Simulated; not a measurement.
Isolated molecules relaxed with PBE0-D4/def2-TZVP; ΔE leaves out vibrations. CCSD(T)/CBS is the MP2 limit (def2-TZVPP, def2-QZVPP) plus CCSD(T) − MP2 in def2-TZVPP, frozen cores. This one scheme is used for every species. DFT in def2-TZVPP. B3LYP here is the variant with VWN-RPA as its local correlation; programs differ in this. One conformer a species, not always the lowest.

Consider the hydrogenolysis of a C–F bond: `FCB(Cl)O[SiH3]` + H₂ → `CB(Cl)O[SiH3]` + H–F.

```tsv
level	ΔE (kcal/mol)
PBE-D4	-28.5
B3LYP-D4	-28.3
r2SCAN	-28.8
B3LYP	-28.6
```

Q: What does CCSD(T)/CBS give? (An estimate is asked.)

A: Computed: -31.8 kcal/mol. The listed levels differ from it by 3.3, 3.5, 3.0, 3.2 kcal/mol.

Largest T1 diagnostic among the species: 0.012.

From PBE to PBE0 (25 % exact exchange), in def2-TZVPP and without D4, ΔE moves by −1.8 kcal/mol. In def2-TZVPP, CCSD(T) changes the Hartree–Fock value by −1.1 kcal/mol (the triples alone add +0.4 kcal/mol) and MP2 changes it by −2.9 kcal/mol.

CCSD(T)/CBS has its own doubt, a few kJ/mol and more with outer-core shells, so smaller differences from it don't rank the levels.

Wall times of runs on species here (2 to 11 atoms): CCSD(T)/def2-QZVPP single point (2 runs), 0.15 to 0.75 s each on 2 threads; CCSD(T)/def2-TZVPP single point (4 runs), 0.1 s to 3.9 min each on 2 to 4 threads. The processor was Arm Neoverse V2 (where recorded). Some hosts were shared, so the times are rough. The program was a development build.
